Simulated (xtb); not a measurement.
xtb input (GFN1-xTB):

```bash
xtb mol.xyz --gfn 1 --opt tight --chrg 0 --uhf 1
```
mol.xyz:
```
4

Sn    -0.02231820     0.02218151    -0.01021587
H      0.26167273    -1.13672385    -1.25421430
H     -0.60513251    -0.78890477     1.39467242
H      1.45936983     0.81655287     0.37033548
```

End of the output:

```
         :::::::::::::::::::::::::::::::::::::::::::::::::::::
         ::                     SUMMARY                     ::
         :::::::::::::::::::::::::::::::::::::::::::::::::::::
         :: total energy              -4.039267230750 Eh    ::
         :: gradient norm              0.000178414266 Eh/a0 ::
         :: HOMO-LUMO gap              5.938705812848 eV    ::
         ::.................................................::
         :: SCC energy                -4.046675748840 Eh    ::
         :: -> electrostatic           0.000060121871 Eh    ::
         :: repulsion energy           0.007953692998 Eh    ::
         :: dispersion energy         -0.000545174907 Eh    ::
         :: halogen bond corr.         0.000000000000 Eh    ::
         :: add. restraining           0.000000000000 Eh    ::
         :: total charge              -0.000000000000 e     ::
         :::::::::::::::::::::::::::::::::::::::::::::::::::::

           -------------------------------------------------
          |                Property Printout                |
           -------------------------------------------------

    * Orbital Energies and Occupations

         #    Occupation            Energy/Eh            Energy/eV
      -------------------------------------------------------------
         1        2.0000           -0.9108300             -24.7849
         2        2.0000           -0.4647366             -12.6461
         3        2.0000           -0.4647366             -12.6461
         4        1.0000           -0.3801092             -10.3433 (HOMO)
         5                         -0.1618658              -4.4046 (LUMO)
         6                         -0.1618658              -4.4046
         7                         -0.1004767              -2.7341
         8                         -0.0732352              -1.9928
         9                         -0.0732352              -1.9928
        10                         -0.0664642              -1.8086
        11                         -0.0664642              -1.8086
        12                         -0.0417736              -1.1367
        13                          0.1622721               4.4156
        14                          1.0603230              28.8529
        15                          1.0603233              28.8529
      -------------------------------------------------------------
                  HL-Gap            0.2182434 Eh            5.9387 eV
             Fermi-level           -0.3467052 Eh           -9.4343 eV

  Mulliken/CM5 charges         n(s)   n(p)   n(d)
     1Sn    0.02211 -0.10798   1.934  1.971  0.073
     2H    -0.00737  0.03599   1.007  0.000  0.000
     3H    -0.00737  0.03599   1.007  0.000  0.000
     4H    -0.00737  0.03599   1.007  0.000  0.000

Wiberg/Mayer (AO) data.
largest (>0.10) Wiberg bond orders for each atom

 ---------------------------------------------------------------------------
     #   Z sym  total        # sym  WBO       # sym  WBO       # sym  WBO
 ---------------------------------------------------------------------------
     1  50 Sn   2.427 --     3 H    0.809     4 H    0.809     2 H    0.809
     2   1 H    0.985 --     1 Sn   0.809
     3   1 H    0.985 --     1 Sn   0.809
     4   1 H    0.985 --     1 Sn   0.809
 ---------------------------------------------------------------------------

Topologies differ in total number of bonds
Writing topology from bond orders to xtbtopo.mol

 dipole moment from electron density (au)
     X       Y       Z
  -0.2169   0.2156  -0.0993  total (Debye):    0.817

           -------------------------------------------------
          |                Geometry Summary                 |
           -------------------------------------------------

      molecular mass/u    :      121.7339348
   center of mass at/Å    :       -0.1087255       0.1080597      -0.0497679
  moments of inertia/u·Å² :        0.5423046E+01   0.5423048E+01   0.7247825E+01
rotational constants/cm⁻¹ :        0.3108517E+01   0.3108516E+01   0.2325888E+01

 * 3 selected distances

     #   Z          #   Z                                           value/Å
Note: The following floating-point exceptions are signalling: IEEE_DENORMAL
normal termination of xtb
     1  50 Sn       2   1 H                                       1.7340850 (min)
     1  50 Sn       3   1 H                                       1.7340851 (max)
     1  50 Sn       4   1 H                                       1.7340851

 * 1 distinct bonds (by element types)

   Z      Z             #   av. dist./Å        max./Å        min./Å
   1 H   50 Sn          3     1.7340851     1.7340851     1.7340850

optimized geometry written to: xtbopt.xyz

           -------------------------------------------------
          | TOTAL ENERGY               -4.039267230750 Eh   |
          | GRADIENT NORM               0.000178414266 Eh/α |
          | HOMO-LUMO GAP               5.938705812848 eV   |
           -------------------------------------------------

------------------------------------------------------------------------
------------------------------------------------------------------------
 total:
 SCF:
 ANC optimizer:
```
